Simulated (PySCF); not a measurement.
BiCl₃, singlet, at a GFN2-xTB geometry (such geometries of metal compounds can be far from the true shape) (core potentials on Bi); B3LYP/def2-SVP, IEF-PCM(dichloromethane) (PySCF).

The PySCF input:
```python
from pyscf import gto, scf, dft, solvent

mol = gto.Mole()
mol.atom = '''
    Bi   -0.001148   -0.000252    0.502865
    Cl   -1.824113   -1.016848   -0.823066
    Cl    0.033889    2.090390   -0.817268
    Cl    1.795830   -1.072313   -0.814828
'''
mol.basis = 'def2-svp'
mol.ecp = {'Bi': 'def2-svp'}
mol.charge = 0
mol.spin = 0
mol.verbose = 4
mol.build()

mf = dft.RKS(mol)
mf.xc = 'b3lyp'
mf = mf.PCM()
mf.with_solvent.method = 'IEF-PCM'
mf.with_solvent.eps = 8.93
mf.kernel()
```

What the program printed (banner, timings and long lists left out):

```
PySCF version 2.14.0

[INPUT] verbose = 4
[INPUT] num. atoms = 4
[INPUT] num. electrons = 74
[INPUT] charge = 0
[INPUT] spin (= nelec alpha-beta = 2S) = 0
[INPUT] symmetry False subgroup None
[INPUT] Mole.unit = angstrom
[INPUT] Symbol           X                Y                Z      unit          X                Y                Z       unit  Magmom
[INPUT]  1 Bi    -0.001148000000  -0.000252000000   0.502865000000 AA   -0.002169405591  -0.000476210983   0.950277127629 Bohr   0.0
[INPUT]  2 Cl    -1.824113000000  -1.016848000000  -0.823066000000 AA   -3.447073990259  -1.921564230312  -1.555369322441 Bohr   0.0
[INPUT]  3 Cl     0.033889000000   2.090390000000  -0.817268000000 AA    0.064040928635   3.950264593530  -1.544412690371 Bohr   0.0
[INPUT]  4 Cl     1.795830000000  -1.072313000000  -0.814828000000 AA    3.393626866278  -2.026377889811  -1.539801758627 Bohr   0.0

nuclear repulsion = 377.746807770593
number of shells = 34
number of NR pGTOs = 169
number of NR cGTOs = 80
basis = def2-svp
ecp = {'Bi': 'def2-svp'}

******** <class 'pyscf.solvent._attach_solvent.PCMRKS'> ********
method = PCMRKS
initial guess = minao
damping factor = 0
level_shift factor = 0
DIIS = <class 'pyscf.scf.diis.CDIIS'>
diis_start_cycle = 1
diis_space = 8
diis_damp = 0
SCF conv_tol = 1e-09
SCF conv_tol_grad = None
SCF max_cycles = 50
direct_scf = True
direct_scf_tol = 1e-13
XC library pyscf.dft.libxc version 7.1.2
    S. Lehtola, C. Steigemann, M. J. T. Oliveira, and M. A. L. Marques,  SoftwareX 7, 1–5 (2018)
XC functionals = b3lyp
    P. J. Stephens, F. J. Devlin, C. F. Chabalowski, and M. J. Frisch,  J. Phys. Chem. 98, 11623 (1994)
radial grids:
    Treutler-Ahlrichs [JCP 102, 346 (1995); DOI:10.1063/1.469408] (M4) radial grids

becke partition: Becke, JCP 88, 2547 (1988); DOI:10.1063/1.454033
pruning grids: <function nwchem_prune>
grids dens level: 3
symmetrized grids: False
atomic radii adjust function: <function treutler_atomic_radii_adjust>
small_rho_cutoff = 0
******** <class 'pyscf.solvent.pcm.PCM'> (In testing) ********

WARN: PCM is an experimental feature. It is still in testing.
Features and APIs may be changed in the future.

lebedev_order = 29 (302 grids per sphere)
eps = 8.93
frozen = False
Set gradient conv threshold to 3.16228e-05
Initial guess from minao.
tot grids = 80088
PCM E_diel = -0.211296167986142
Solvent Energy = -0.211296167986142
init E= -1568.7744475424
  HOMO = -0.4440953099762  LUMO = -0.368495714871365  gap/eV = 2.05717
PCM E_diel = -0.0389605699494419
Solvent Energy = -0.0389605699494419
cycle= 1 E= -1593.74089550214  delta_E=  -25  |g|= 2.12  |ddm|= 13.2
  HOMO = -0.107390700131489  LUMO = 0.106628990386448  gap/eV = 5.82377
PCM E_diel = -0.114878968927579
Solvent Energy = -0.114878968927579
cycle= 2 E= -1593.65888590074  delta_E= 0.082  |g|=  2.4  |ddm|=  7.2
  HOMO = -0.274579622483457  LUMO = -0.0443349284445805  gap/eV = 6.26528
PCM E_diel = -0.0237023718971573
Solvent Energy = -0.0237023718971573
cycle= 3 E= -1595.03505615881  delta_E= -1.38  |g|= 0.149  |ddm|= 3.36
  HOMO = -0.306777768954901  LUMO = -0.0804676083643211  gap/eV = 6.15821
PCM E_diel = -0.0163343682778987
Solvent Energy = -0.0163343682778987
cycle= 4 E= -1595.04286598668  delta_E= -0.00781  |g|= 0.0291  |ddm|= 0.459
  HOMO = -0.302206625470927  LUMO = -0.0743802807206447  gap/eV = 6.19947
PCM E_diel = -0.0167361344336376
Solvent Energy = -0.0167361344336376
cycle= 5 E= -1595.0430577346  delta_E= -0.000192  |g|= 0.00828  |ddm|= 0.0562
  HOMO = -0.302406386470618  LUMO = -0.0738158912444764  gap/eV = 6.22026
PCM E_diel = -0.0170593984715026
Solvent Energy = -0.0170593984715026
cycle= 6 E= -1595.04308020926  delta_E= -2.25e-05  |g|= 0.00119  |ddm|= 0.0125
  HOMO = -0.302307655091369  LUMO = -0.0738210459802624  gap/eV = 6.21744
PCM E_diel = -0.0169995988473301
Solvent Energy = -0.0169995988473301
cycle= 7 E= -1595.04308064286  delta_E= -4.34e-07  |g|= 0.00033  |ddm|= 0.00222
  HOMO = -0.30233524664574  LUMO = -0.0738285208094354  gap/eV = 6.21798
PCM E_diel = -0.0170095311762328
Solvent Energy = -0.0170095311762328
cycle= 8 E= -1595.04308067406  delta_E= -3.12e-08  |g|= 3.95e-05  |ddm|= 0.000453
  HOMO = -0.302334087449292  LUMO = -0.0738293122825572  gap/eV = 6.21793
PCM E_diel = -0.0170092805973747
Solvent Energy = -0.0170092805973747
cycle= 9 E= -1595.04308067452  delta_E= -4.6e-10  |g|= 8.45e-06  |ddm|= 6.5e-05
  HOMO = -0.302334162310969  LUMO = -0.0738301734417917  gap/eV = 6.21791
PCM E_diel = -0.0170086797937351
Solvent Energy = -0.0170086797937351
Extra cycle  E= -1595.04308067452  delta_E= 4.09e-12  |g|= 1.08e-05  |ddm|= 2.93e-05
converged SCF energy = -1595.04308067452
```
